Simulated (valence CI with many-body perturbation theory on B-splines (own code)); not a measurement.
**Mc¹⁰²⁺: electric-dipole lines**

Method: relativistic CI+MBPT: three valence electrons over a frozen Dirac-Fock core [Ne], radial functions for each j: 11 s, 11 p, 10 d, 8 f, 5 g, 2 h, with the one-electron correlation potential Σ1 (screened to all orders), the two-electron term Σ2, the three-electron term Σ3, Breit, model QED; selected single and double excitations, second order for the rest, scaled by the run's own slope (own B-spline code, finite nucleus).

The last digits are not significant, and no measured levels were compared; by estimate large intervals hold to a few tenths of a per cent, small ones and those within an open d or f shell to about a per cent. The start configuration was taken from a lighter ion of the sequence.

Lines 1 to 50 of 568 in falling wavelength, among levels below 965.47 Ry, chosen from the strongest by gf and those to the six lowest levels. Wavelengths and rates use the calculated energies. Electric multipoles are in the length gauge with retardation, E1 and E2 with the static RPA response of the core. Weak lines are less certain than strong ones. Lines between different terms over intervals too small for the method are left out, as are lines whose strength nearly cancels. The highest levels of a list are the least certain.

Levels are named by their leading jj configuration (3d3/2^4 stands for four electrons in 3d with j = 3/2), which in mixed levels can hold well under half, so a name can repeat and another be missing. Letters in brackets count levels of one name in rising energy.

```csv
λ vac (Å),Upper,Lower,A (s⁻¹),log gf,Branch %
64.22,(3s 3p1/2 4f7/2) J=5/2,(3s 3p1/2 4d5/2) J=3/2,5.30e+10,-0.71,0.0
63.04,(3s^2 4f7/2) J=7/2,(3s^2 4d5/2) J=5/2,6.81e+10,-0.49,0.0
62.86,(3s 3p1/2 4f7/2) J=9/2,(3s 3p1/2 4d5/2) J=7/2,8.38e+10,-0.30,0.0
62.63,(3p1/2^2 4f7/2) J=7/2,(3p1/2^2 4d5/2) J=5/2,8.80e+10,-0.38,0.0
62.37,(3s 3p1/2 4f7/2) J=7/2 [a],(3s 3p1/2 4d5/2) J=5/2 [a],8.08e+10,-0.42,0.0
61.69,(3s 3p1/2 4f7/2) J=7/2 [b],(3s 3p1/2 4d5/2) J=5/2 [b],7.74e+10,-0.45,0.0
46.15,(3s 3p1/2 3p3/2) J=3/2 [a],(3s^2 3p3/2) J=3/2,3.62e+09,-2.33,0.1
42.32,(3s 3p1/2 4f5/2) J=7/2,(3s^2 4f5/2) J=5/2,8.12e+10,-0.76,0.0
41.39,(3s 3p1/2 4d5/2) J=7/2,(3s^2 4d5/2) J=5/2,1.15e+11,-0.63,0.0
41.11,(3s 3p1/2 3p3/2) J=5/2,(3s^2 3p3/2) J=3/2,3.65e+10,-1.26,48.1
41.01,(3s 3p1/2 3d3/2) J=3/2 [a],(3s 3p1/2 3p3/2) J=3/2 [b],1.60e+09,-2.79,0.1
40.10,(3p1/2 3d5/2^2) J=9/2,(3s 3d5/2^2) J=7/2,6.17e+10,-0.83,0.9
38.05,(3p1/2^2 4f5/2) J=5/2,(3s 3p1/2 4f5/2) J=3/2,2.81e+11,-0.44,0.0
37.65,(3s 3p1/2 3p3/2) J=3/2 [b],(3s^2 3p3/2) J=3/2,6.15e+10,-1.28,0.1
37.58,(3s 3p1/2^2) J=1/2,(3s^2 3p1/2) J=1/2,9.63e+10,-1.39,100.0
37.56,(3s 3p1/2 3d3/2) J=3/2 [a],(3s 3p1/2 3p3/2) J=5/2,6.49e+09,-2.26,0.5
36.69,(3p1/2^2 3p3/2) J=3/2,(3s 3p1/2 3p3/2) J=3/2 [b],8.80e+10,-1.15,0.3
36.66,(3p1/2^2 4d5/2) J=5/2,(3s 3p1/2 4d5/2) J=3/2,2.61e+11,-0.50,0.0
36.45,(3s 3p1/2 3d3/2) J=5/2,(3s 3p1/2 3p3/2) J=3/2 [b],2.53e+10,-1.52,18.5
36.12,(3p1/2 3d5/2^2) J=7/2,(3s 3d5/2^2) J=9/2,8.91e+10,-0.86,1.2
36.09,(3p1/2^2 4f7/2) J=7/2,(3s 3p1/2 4f7/2) J=7/2 [b],8.15e+10,-0.90,0.0
35.78,(3s 3p1/2 4f5/2) J=5/2 [a],(3s 3p1/2 4d3/2) J=3/2 [a],3.91e+11,-0.35,0.0
35.78,(3p1/2 3d3/2 3d5/2) J=7/2 [b],(3s 3d3/2 3d5/2) J=9/2,8.30e+10,-0.89,0.0
35.70,(3p1/2^2 4f5/2) J=5/2,(3s 3p1/2 4f5/2) J=7/2,1.26e+11,-0.84,0.0
35.62,(3p1/2^2 4d5/2) J=5/2,(3s 3p1/2 4d5/2) J=7/2,1.25e+11,-0.84,0.0
35.56,(3s 3p1/2 4f5/2) J=7/2,(3s 3p1/2 4d3/2) J=5/2,3.25e+11,-0.31,0.0
35.54,(3p1/2^2 4f7/2) J=7/2,(3s 3p1/2 4f7/2) J=9/2,1.22e+11,-0.73,0.0
35.42,(3s 3p1/2 4f5/2) J=5/2 [b],(3s 3p1/2 4d3/2) J=3/2 [b],3.40e+11,-0.42,0.0
35.12,(3s^2 4f5/2) J=5/2,(3s^2 4d3/2) J=3/2,4.69e+11,-0.28,0.0
34.91,(3s 3p1/2 3p3/2) J=1/2,(3s^2 3p3/2) J=3/2,6.83e+10,-1.60,0.0
34.65,(3p1/2^2 4f5/2) J=5/2,(3p1/2^2 4d3/2) J=3/2,1.41e+11,-0.82,0.0
34.31,(3s 3p1/2 4f5/2) J=3/2,(3s 3p1/2 4d3/2) J=1/2,3.73e+11,-0.58,0.0
34.30,(3p1/2 3p3/2 3d5/2) J=7/2 [a],(3s 3p3/2 3d5/2) J=9/2,1.05e+11,-0.83,0.1
34.15,(3s 3p1/2 3d3/2) J=3/2 [a],(3s 3p1/2 3p3/2) J=3/2 [a],2.57e+10,-1.75,2.1
34.13,(3p1/2 3p3/2 3d3/2) J=5/2 [b],(3s 3p3/2 3d3/2) J=7/2,1.14e+11,-0.92,0.0
34.10,(3s 3p1/2 4f5/2) J=3/2,(3s 3p1/2 4d3/2) J=3/2 [b],2.10e+11,-0.83,0.0
33.95,(3p1/2^2 3d5/2) J=5/2,(3s 3p1/2 3d5/2) J=7/2,1.43e+11,-0.83,3.7
33.90,(3p1/2^2 3p3/2) J=3/2,(3s 3p1/2 3p3/2) J=5/2,1.35e+11,-1.03,0.5
33.76,(3p1/2 3p3/2 3d5/2) J=9/2,(3s 3p3/2 3d5/2) J=9/2,7.35e+10,-0.90,0.1
33.71,(3s 3p1/2 3d3/2) J=5/2,(3s 3p1/2 3p3/2) J=5/2,2.29e+10,-1.63,16.7
31.28,(3s 3p1/2 3d3/2) J=1/2,(3s 3p1/2 3p3/2) J=3/2 [b],3.20e+09,-3.03,0.0
31.10,(3p1/2^2 3p3/2) J=3/2,(3s 3p1/2 3p3/2) J=3/2 [a],1.85e+10,-1.97,0.1
30.26,(3s 3p1/2 4d5/2) J=5/2 [b],(3s 3p1/2 4p3/2) J=3/2 [b],9.05e+11,-0.13,0.1
30.09,(3s 3p1/2 4d5/2) J=5/2 [a],(3s 3p1/2 4p3/2) J=3/2 [a],1.09e+12,-0.05,0.1
29.89,(3s^2 4d5/2) J=5/2,(3s^2 4p3/2) J=3/2,1.19e+12,-0.02,0.2
29.83,(3s 3p1/2 4d5/2) J=3/2,(3s 3p1/2 4p3/2) J=1/2,9.49e+11,-0.30,0.1
29.79,(3s 3p1/2 4d5/2) J=7/2,(3s 3p1/2 4p3/2) J=5/2,9.66e+11,0.01,0.1
29.68,(3s 3p1/2 4d5/2) J=5/2 [b],(3s 3p1/2 4p3/2) J=5/2,2.27e+11,-0.75,0.0
29.66,(3s 3p1/2 4d5/2) J=3/2,(3s 3p1/2 4p3/2) J=3/2 [b],3.81e+11,-0.70,0.1
29.59,(3p1/2^2 4d5/2) J=5/2,(3p1/2^2 4p3/2) J=3/2,8.32e+11,-0.18,0.1
```

**Question.** How does gf follow from A for the line at 34.15 Å?

**Answer.** gf = 1.4992 × (2J+1)_upper × A / σ², with σ = 2928373 cm⁻¹ and 2J+1 = 4: gf = 0.0179.

The run behind this took 44 s on one thread of AMD EPYC 9R45 (Zen 5). The host was shared, so the time is rough.
